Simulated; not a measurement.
Reactions of C₂H₈AlNSi (`C=CN[SiH2][AlH2]`).

Gas-phase electronic energies from the program, PBE0-D4/def2-TZVP geometries. CBS: MP2 limit from def2 TZ/QZ plus the TZ coupled-cluster correction, frozen cores. This one scheme is used for every species. Functionals use def2-TZVPP. For Ga outer-core shells are correlated without core-valence functions, which leaves a few kJ/mol of doubt a bond. Scalar relativity is left out up to krypton. Each species was taken in one conformer, which may not be the lowest. Close contacts that the SMILES don't draw, and that count in the energies: Al···F 2.08 Å in `C=C(F)[SiH2][O][AlH2]`; S···Al 2.52 Å in `[AlH2][SiH2]CS[SiH3]`; Cl···B 2.18 Å in `[AlH2][BH]CCl`.

```csv
reaction,PBE-D4 (kcal/mol),CCSD/CBS(def2) (kcal/mol),ωB97M-V (kcal/mol),MP2/CBS(def2) (kcal/mol)
`C=CN[SiH2][AlH2]` → `C[C]1(N)[AlH][SiH2]1`,41.5,44.9,45.2,42.7
`C=CN[SiH2][AlH2]` + `[OH][GaH2]` → `[AlH2][O][GaH2]` + `C=CN[SiH3]`,-15.9,-27.4,-24.2,-26.6
`C=CN[SiH2][AlH2]` + H₂ → `C=CN[SiH3]` + `[AlH3]`,15.0,5.1,8.3,8.4
`C=CN[SiH2][AlH2]` + `O[SiH2]O` → `C=C[SiH](O)O` + `N[SiH2][AlH2]`,8.0,-0.2,4.2,2.9
`C=CN[SiH2][AlH2]` + HCl → `C=CN[SiH2]Cl` + `[AlH3]`,-7.0,-16.2,-13.9,-16.0
`C=CN[SiH2][AlH2]` + `C=C(F)[SiH2]O` → `C=C(F)[SiH2][O][AlH2]` + `C=CN[SiH3]`,-22.4,-34.8,-31.8,-34.1
`C=CN[SiH2][AlH2]` → `C[N]1[AlH][CH]1[SiH3]`,32.9,29.8,31.1,27.3
`C=CN[SiH2][AlH2]` → `[CH3][Al]1[NH][SiH]1C`,-25.1,-28.7,-27.0,-31.6
`C=CN[SiH2][AlH2]` + `[SiH3]SC[SiH2]Cl` → `[AlH2][SiH2]CS[SiH3]` + `C=CN[SiH2]Cl`,0.2,-2.3,0.0,-1.6
`C=CN[SiH2][AlH2]` + `BCCl` → `[AlH2][BH]CCl` + `C=CN[SiH3]`,19.6,16.5,18.5,16.8
```

Question: Give the CCSD(T)/CBS values in the same order. (An estimate is asked.)

Answer: Computed: 44.3, -25.0, 8.1, 1.7, -14.1, -33.0, 30.3, -28.2, -1.7, 17.0 kcal/mol.

Largest T1 diagnostic: 0.016, for `C=CN[SiH2][AlH2]`.

Wall times of runs on species here (2 to 14 atoms): PBE-D4/def2-TZVPP single point (20 runs), 0.1 to 4.8 s each on 2 to 4 threads; PBE0-D4/def2-TZVP vibrational analysis (13 runs), 0.15 s to 4.5 min each on 2 to 4 threads, plus one NVIDIA H100 GPU for one of the runs. They ran on various AMD EPYC, Arm Neoverse and Intel Xeon processors (where recorded). Some hosts and some GPUs were shared, so the times are rough. The program was a development build.
